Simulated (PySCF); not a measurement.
# Dipole moment and polarisability of `CSc1ccpc(Cl)p1`

Compound: C5H5ClP2S.
Atom-mapped SMILES: `[CH3:1][S:2][c:3]1[cH:4][cH:5][p:6][c:7]([Cl:8])[p:9]1` (hydrogens: H10, H11, H12 on C1; H13 on C4; H14 on C5)

Cartesian coordinates in Å at the GFN2-xTB level; atoms count from 1:
```xyz
14
C5H5ClP2S angstrom
C      2.781    0.444    0.302
S      1.756   -1.047    0.358
C      0.134   -0.421    0.070
C     -0.857   -1.401    0.066
C     -2.203   -1.222   -0.131
P     -3.084    0.248   -0.433
C     -1.789    1.405   -0.412
Cl    -2.302    3.050   -0.689
P     -0.071    1.303   -0.177
H      2.695    0.911   -0.676
H      3.802    0.118    0.476
H      2.468    1.134    1.083
H     -0.507   -2.413    0.240
H     -2.824   -2.109   -0.099
```

Level: CAM-B3LYP/def2-SVPD (PySCF), static field, nuclei fixed, core orbitals frozen in the response. The polarisability tensor in these axes (au):

```
x   198.85 -14.12  16.49
y   -14.12 160.25 -11.34
z    16.49 -11.34  88.84
```

Give the principal values, the mean and the anisotropy Δα = √{½[(α1 − α2)² + (α2 − α3)² + (α1 − α3)²]}.

Principal values 85.27, 156.06 and 206.61 au; mean 149.31 au = 22.13 Å³ = 24.62 × 10⁻⁴⁰ C²·m²/J; Δα = 105.57 au (71 % of the mean).

What is the dipole moment, and where does it point?

(1.92, -1.53, 0.44) D, 2.49 D in size, pointing from the negative to the positive side. Measured along this direction, the outermost atoms are Cl8 at the negative end and H11 at the positive end.

Rayleigh depolarisation ratio (linearly polarised light, static tensor)?

ρ = 3Δα²/(45ᾱ² + 4Δα²) = 33437.0/(1003254 + 44582.6) = 0.0319.

Find the Langevin capture rate constant for NO+ (29.998 u) meeting this molecule (193.928 u), k = 2.342 × 10⁻⁹ cm³/s × √(α in Å³ / reduced mass in u).

The reduced mass is 25.98 u, so k = 2.16 × 10⁻⁹ cm³/s. The formula leaves out the permanent dipole, which adds to the capture rate.

Directions of the eigenvectors, and the extent of the frame along each?

Largest value along (0.93, -0.32, 0.16), where the nuclei span 6.83 Å; middle along (0.34, 0.94, -0.08), 5.06 Å; least along (-0.13, 0.12, 0.98), 1.79 Å. The response follows the extents in order.

One conformer (not necessarily the lowest) at the GFN2-xTB geometry, without solvent, vibrations or thermal averaging.

These values come from a run that also computed excited states. On an Arm Neoverse V1 with one thread, shared host, this took 67 s and 1.1 GiB of memory at its peak.
